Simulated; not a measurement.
Reactions of FH3OSiZn, SMILES `[F][Zn][O][SiH3]`.

Calculated with an electronic-structure code (gas phase, PBE0-D4/def2-TZVP geometries, no zero-point term in ΔE). CCSD(T)/CBS is the MP2 limit (def2-TZVPP, def2-QZVPP) plus CCSD(T) − MP2 in def2-TZVPP, frozen cores. This one scheme is used for every species, atoms too. Functionals use def2-TZVPP. Open shells (•) are unrestricted, without spin–orbit coupling. Spin–orbit coupling would lower the free atoms: a little for F, O, Si. def2 core potentials past Kr. For Br, Sn outer-core shells are correlated without core-valence functions, so the limit isn't a true one: a few kJ/mol of doubt a bond, and 10 to 20 or more in all where bonds break to atoms. Scalar relativity is left out up to krypton. Each species was taken in one conformer, which may not be the lowest.

| reaction | CCSD(T)/CBS(def2) (kcal/mol) |
| --- | --- |
| `[F][Zn][O][SiH3]` + NH₃ → `[NH2][Zn][O][SiH3]` + H–F | ? |
| `[F][Zn][O][SiH3]` + `[AlH2][SiH2][SiH3]` → `[F][ZnH]` + `[AlH2][SiH]([SiH3])O[SiH3]` | -8.7 |
| `[F][Zn][O][SiH3]` + H₂ → `[F][ZnH]` + silanol | 6.4 |
| `[F][Zn][O][SiH3]` + silanol → `[SiH3][O][Zn][O][SiH3]` + H–F | 1.1 |
| `[F][Zn][O][SiH3]` + `CC[SiH3]` → `C[CH2][Zn][F]` + disiloxane | ? |
| `[F][Zn][O][SiH3]` → F• + 3 H• + O• + Si• + Zn (atom) | 515.2 |
| `[F][Zn][O][SiH3]` + HBr → `[F][Zn][Br]` + silanol | ? |
| `[F][Zn][O][SiH3]` + `C[CH2][Al]([F])[F]` → `[F][Al]([F])[Zn][O][SiH3]` + `CCF` | 18.7 |
| `[F][Zn][O][SiH3]` + `FC(F)(F)C1=CC(C(F)(F)F)=[O+][Sn-]([Cl])[O]1` → `[SiH3][O][Sn][Cl]` + `[F][Zn-]1[O]C(C(F)(F)F)=CC(C(F)(F)F)=[O+]1` | -2.4 |
| `[F][Zn][O][SiH3]` + `CBN` → `[NH2][Zn][O][SiH3]` + `CBF` | 9.4 |

(1) Fill in the missing values. (An estimate is asked.)

Largest T1 diagnostic: 0.018, for `[F][ZnH]`.

Answers

(1) The calculation gave: `[F][Zn][O][SiH3]` + NH₃ → `[NH2][Zn][O][SiH3]` + H–F: +11.5 kcal/mol; `[F][Zn][O][SiH3]` + `CC[SiH3]` → `C[CH2][Zn][F]` + disiloxane: -10.2 kcal/mol; `[F][Zn][O][SiH3]` + HBr → `[F][Zn][Br]` + silanol: -21.8 kcal/mol.

Wall times of runs on species here (2 to 16 atoms): PBE0-D4/def2-TZVPP single point (23 runs), 0.05 to 5 s each on 2 to 11 threads, plus one NVIDIA H100 GPU for 4 of the runs; PBE0-D4/def2-TZVP vibrational analysis (23 runs), 0.15 s to 3 min each on 2 to 11 threads, plus one NVIDIA H100 GPU for 4 of the runs. They ran on various AMD EPYC, Arm Neoverse and Intel Xeon processors (where recorded). Some hosts and some GPUs were shared, so the times are rough. The program was a development build.
